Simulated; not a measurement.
Reactions of C₃H₈BNSi, SMILES `BC[SiH2]N=C=C`.

Gas-phase electronic energies from the program, PBE0-D4/def2-TZVP geometries. CCSD(T)/CBS is the MP2 limit (def2-TZVPP, def2-QZVPP) plus CCSD(T) − MP2 in def2-TZVPP, frozen cores. This one scheme is used for every species. DFT in def2-TZVPP. Each species was taken in one conformer, which may not be the lowest.

```
                                                         reaction  MP2/CBS(def2) (kJ/mol)  CCSD/CBS(def2) (kJ/mol)  B2PLYP (kJ/mol)  CCSD(T)/CBS(def2) (kJ/mol)
                `BC[SiH2]N=C=C` + `FCS` → `BC[SiH2]F` + `C=C=NCS`                     -97                      -94              -89                         -93
            `BC[SiH2]N=C=C` + `C#CBO` → `BC[SiH2]BO` + `C#CN=C=C`                     219                      214              206                         209
 `BC[SiH2]N=C=C` + `[NH2][AlH2]` → `BC[SiH2][NH][AlH2]` + `C=C=N`                      15                       10               13                           9
              `BC[SiH2]N=C=C` + `CCCS` → `BC[SiH2]CC` + `C=C=NCS`                     104                      101              100                          98
`BC[SiH2]N=C=C` + `Cl[SiH]1CC1` → `C=C=N[SiH2]Cl` + `BC[SiH]1CC1`                     -12                       -7               -8                         -10
                    `BC[SiH2]N=C=C` + H₂O → `BC[SiH2]O` + `C=C=N`                     -14                      -22              -25                         -21
  `BC[SiH2]N=C=C` + `C#CS[SiH3]` → `BC[SiH2]S[SiH3]` + `C#CN=C=C`                      31                       32               33                          28
                 `BC[SiH2]N=C=C` + CH₃SH → `BC[SiH2]S` + `C=C=NC`                      20                       18               18                          16
```

Largest T1 diagnostic: 0.015, for `C#CN=C=C`.

Wall times of runs on species here (3 to 16 atoms): PBE0-D4/def2-TZVPP single point (22 runs), 0.2 to 6 s each; MP2/def2-QZVPP single point (18 runs), 7 to 49 s each; PBE0-D4/def2-TZVP relaxation (22 runs), 0.8 s to 1.8 min each; CCSD(T)/def2-QZVPP single point (4 runs), 1.4 to 77 s each; PBE0-D4/def2-TZVP vibrational analysis (14 runs), 0.8 s to 4.2 min each; CCSD(T)/def2-TZVPP single point (22 runs), 0.3 s to 21 min each. They ran on 2 to 4 threads of various AMD EPYC, Arm Neoverse and Intel Xeon processors (where recorded). Some hosts were shared with other jobs. The program was a development build.
